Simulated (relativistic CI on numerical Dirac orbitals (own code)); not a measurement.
**Pa⁴⁺: 5d photoemission**

Computed with this model: Dirac-Coulomb-Breit CI, separate exchange-only KLI orbitals for each configuration, QED by a radiative potential, valence Slater integrals scaled by 0.9, multiplet model of photoemission in the sudden approximation; configurations [Rn] 5f → [Xe] 4f14 5d9 5f 6s2 6p6; 80 K; Lorentzian 0.8 eV and Gaussian 0.6 eV FWHM. Energies are those of the free ion, without screening or charge transfer. The energies are binding energies and can lie tens of eV above those of solids. S is read from ⟨S²⟩ = S(S + 1).

Field parameters in Wybourne normalisation. The field is a parameter set, without covalency.

Computed curve for D4h, B20 = 6520, B40 = -1970, B44 = 940, B60 = -1090, B64 = 2560 cm⁻¹, scaled to 100 at the maximum (points under 2 are left out and the grid is thinned):

(Energy (eV), Intensity): (131.8, 2.0), (132.1, 2.3), (132.5, 2.9), (132.8, 3.4), (133.1, 4.3), (133.5, 6.5), (133.8, 9.5), (134.1, 14.3), (134.5, 21.6), (134.8, 26.7), (135.1, 29.5), (135.5, 29.9), (135.8, 37.0), (136.1, 57.3), (136.5, 93.0), (136.8, 99.2), (137.1, 89.0), (137.4, 86.9), (137.8, 91.8), (138.1, 79.3), (138.4, 57.4), (138.8, 32.9), (139.1, 22.8), (139.4, 18.6), (139.8, 16.2), (140.1, 14.1), (140.4, 13.2), (140.8, 15.1), (141.1, 14.7), (141.4, 11.7), (141.8, 8.6), (142.1, 8.1), (142.4, 9.1), (142.8, 13.1), (143.1, 20.4), (143.4, 35.2), (143.8, 61.4), (144.1, 66.0), (144.4, 54.9), (144.8, 43.5), (145.1, 39.9), (145.4, 34.2), (145.8, 29.5), (146.1, 30.1), (146.4, 31.7), (146.7, 31.0), (147.1, 21.6), (147.4, 13.3), (147.7, 8.1), (148.1, 4.9), (148.4, 3.7), (148.7, 2.9), (149.1, 2.2), (159.5, 2.2), (159.8, 3.8), (160.2, 8.0), (160.5, 10.0), (160.8, 8.2), (161.2, 4.0), (161.5, 2.2)

The ground state has S = 0.50, and the centroid lies at 140.59 eV.
